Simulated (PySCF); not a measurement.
# Ions at one geometry of [La(MeCN)]3+

PySCF 2.14.0, RKS PBE0, La def2-SVP with ECP46, N def2-SVP, C def2-SVP, H def2-SVP; non-relativistic Hamiltonian with scalar-relativistic core potentials where named; density fitting; no spin-orbit coupling; singlets restricted, open shells unrestricted. The geometry is relaxed for charge +3, singlet, vacuum:

```xyz
7

La    0.0000    0.0000   -0.6094
N     0.0000    0.0000    1.6805
C     0.0000    0.0000    2.8645
C    -0.0001    0.0000    4.2699
H    -1.0476    0.0000    4.6490
H     0.5237   -0.9072    4.6490
H     0.5237    0.9072    4.6490
```

Energies count from the relaxed state; an electron taken off or put on is at rest in vacuum. Charges and spins are Mulliken's.

```json
{"state": "charge +3, singlet, vacuum", "energy (eV)": "0.00", "spin squared": "0.00", "charge on La1 (e)": "2.39", "spin on La1 (e)": "0.00", "dipole about the centre of mass (D)": "3.60"}
{"state": "charge +2, doublet, vacuum", "energy (eV)": "-15.90", "spin squared": "0.75", "charge on La1 (e)": "1.59", "spin on La1 (e)": "1.01", "dipole about the centre of mass (D)": "3.72"}
```

**Question.** What does the state charge +4, doublet, vacuum give?

**Answer.** energy (eV) 25.94, spin squared 0.77, charge on La1 (e) 2.63, spin on La1 (e) 0.00, dipole about the centre of mass (D) 15.66.

With an electron taken off (doublet) the charges change, summed by element, by La +0.24 e, N +0.18 e, C +0.23 e, H +0.35 e. The vertical ionisation energy is 25.94 eV, against −ε(HOMO) = 23.64 eV of the relaxed state. The level lies 2.3 eV too high, as is usual for semilocal functionals and global hybrids, which keep a self-interaction error.

With an electron put on (doublet) the charges change, summed by element, by La -0.80 e, N +0.03 e, C -0.10 e, H -0.13 e. The vertical electron affinity is 15.90 eV, against −ε(LUMO) = 18.11 eV of the relaxed state.

Open shells may have lower solutions than those found.

Cost: 5 timed runs behind this (inputs of 7 atoms) took 2 to 34 s of wall time each (median 9.3 s), on 2 threads of Arm Neoverse V2. The hosts were shared with other jobs, which can slow a run.
